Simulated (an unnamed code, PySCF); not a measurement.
Mean bond length (Å) of eight molecules of H, C, N, O, S and their like: PBE-D3(BJ) beside PBE0-D3(BJ), computed with the unnamed code and PySCF for isolated molecules in the bases named; differences from unrounded values. The eight are the first of their class met in an unordered collection, after screening for sound electronic states; none was chosen by its value. Each level has its own optimised geometry.

```csv
molecule,basis,PBE0-D3(BJ),PBE-D3(BJ),difference
"disulfane (H₂S₂), SMILES SS",def2-TZVP,1.580,1.595,0.015
"ethylene glycol (C2H6O2), SMILES C(CO)O",def2-SVP,1.186,1.197,0.011
"C₅H₆O₂, SMILES [C@@H]1(O)[C@H](O)[C@@H]1C#C",def2-SVP,1.250,1.261,0.012
"C6H6O, SMILES [C@H]12C=C[C@H](C=C1)O2",def2-SVP,1.302,1.313,0.011
"C3H4N2O, SMILES C1N=COC=N1",def2-SVP,1.254,1.267,0.012
"C5H6O2, SMILES C#CCC1OCO1",def2-SVP,1.264,1.276,0.012
"C4H2N2, SMILES C#C/C=N/C#N",def2-SVP,1.227,1.236,0.009
"5-ethenylidene-2H-furan (C₆H₆O), SMILES C=C=C1C=CCO1",def2-SVP,1.254,1.264,0.010
```

PBE-D3(BJ) lies below PBE0-D3(BJ) in 0 and above it in 8 of the eight; the mean signed difference is 0.011 and the largest 0.015 Å.
